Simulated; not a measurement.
Computed with an electronic-structure code on PBE0-D4/def2-TZVP structures; ΔE is electronic, products minus reactants. CBS: MP2 limit from def2 TZ/QZ plus the TZ coupled-cluster correction, frozen cores. Functionals use def2-TZVPP. B3LYP here is the variant with VWN-RPA as its local correlation; programs differ in this. One conformer a species, not always the lowest. Close contacts that the SMILES don't draw, and that count in the energies: H···Al 1.99 Å in `[AlH2][SiH2][SiH]1C[SiH2]1`.

Reaction (formal exchange of groups at the Al–C bond): `CC[CH2][AlH2]` + `F[SiH2][SiH]1C[SiH2]1` → `[AlH2][SiH2][SiH]1C[SiH2]1` + `CCCF`

```tsv
level	ΔE (kJ/mol)
PBE0-D4	130.7
B2PLYP	165.1
PBE	130.7
r2SCAN	144.2
PBE0	136.3
B3LYP	163.9
CCSD(T)/def2-TZVPP	151.8
MP2/CBS(def2)	171.6
```

**Question.** What does CCSD(T)/CBS give? (Best estimate.)

**Answer.** The program gave: +156.4 kJ/mol. The listed levels differ from it by -25.7, 8.7, -25.7, -12.2, -20.1, 7.5, -4.6, 15.2 kJ/mol.

Largest T1 diagnostic among the species: 0.014.

In def2-TZVPP, CCSD(T) changes the Hartree–Fock value by −31.9 kJ/mol (the triples alone add −6.4 kJ/mol) and MP2 changes it by −16.8 kJ/mol. From PBE to PBE0 (25 % exact exchange), in def2-TZVPP and without D4, ΔE moves by +5.7 kJ/mol. The D4 term adds −10.6 kJ/mol with B3LYP and −5.6 kJ/mol with PBE0; it sums over pairs of atoms, weighted by their polarisabilities, and B3LYP, whose exchange is more repulsive, gets the larger term.

CCSD(T)/CBS has its own doubt, a few kJ/mol and more with outer-core shells, so smaller differences from it don't rank the levels.

Wall-clock times of runs on species here (11 to 14 atoms): PBE0-D4/def2-TZVPP single point (4 runs), 1.7 to 4.1 s each; PBE0-D4/def2-TZVP relaxation (4 runs), 10 to 68 s each; PBE0-D4/def2-TZVP vibrational analysis (2 runs), 71 s to 1.7 min each; CCSD(T)/def2-TZVPP single point (4 runs), 36 s to 8.1 min each. They ran on 4 threads of various AMD EPYC and Intel Xeon processors. The hosts were shared with other jobs. The program was a development build.
